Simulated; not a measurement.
Compare A (`[CH3][GeH]([F])[CH2]F`) with its isomer B (`[CH3][Ge]([CH3])([F])[F]`).

Program: an electronic-structure code. Geometries: PBE0-D4/def2-TZVP. ΔE: electronic, gas phase. CCSD(T)/CBS is the MP2 limit (def2-TZVPP, def2-QZVPP) plus CCSD(T) − MP2 in def2-TZVPP, frozen cores. Functionals use def2-TZVPP. B3LYP here is the variant with VWN-RPA as its local correlation; programs differ in this. For Ge outer-core shells are correlated without core-valence functions, which leaves a few kJ/mol of doubt a bond. Scalar relativity is left out up to krypton. One conformer a species, not always the lowest.

(1) Which is lower in electronic energy at CCSD(T)/CBS, and by how much? (Estimate.)

(2) Give E(B) − E(A) in kJ/mol with r2SCAN-D4, ωB97M-V, PBE-D4, MP2/def2-TZVPP, B2PLYP, B3LYP, CCSD/def2-TZVPP. (Estimate.)

Largest T1 diagnostic: 0.011.

## Answers

(1) The calculation gave: B, by 207.2 kJ/mol.

(2) The calculation gave: r2SCAN-D4 -204.3, ωB97M-V -201.0, PBE-D4 -191.9, MP2/def2-TZVPP -216.6, B2PLYP -204.7, B3LYP -196.3, CCSD/def2-TZVPP -206.0. None reverses the order clearly.

From PBE to PBE0 (25 % exact exchange), in def2-TZVPP and without D4, E(B) − E(A) moves by −5.5 kJ/mol.

Wall-clock times of runs on species here (11 atoms): PBE-D4/def2-TZVPP single point (2 runs), 1.8 to 3.2 s each; CCSD(T)/def2-TZVPP single point (2 runs), 2.7 to 6.8 min each. They ran on 4 threads of Arm Neoverse V1 or Intel Xeon Platinum 8488C. The hosts were shared, and the program was a development build.
